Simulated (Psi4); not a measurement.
CuI (SMILES [Cu][I]), singlet, geometry from GFN2-xTB (such geometries of metal compounds can be far from the true shape) (core potentials on I).

Input for Psi4:
```
memory 2 GB

molecule mol {
0 1
  Cu   -0.000000   -0.000000   -1.554080
  I     0.000000    0.000000    0.850346
}

set basis def2-svp
set reference rks

energy('m11')
print_variables()
```

Give the total energy at the level M11/def2-SVP (Psi4 1.11).

-1937.7211 Eh

What is the computed number of basis functions (M11/def2-SVP)?

57
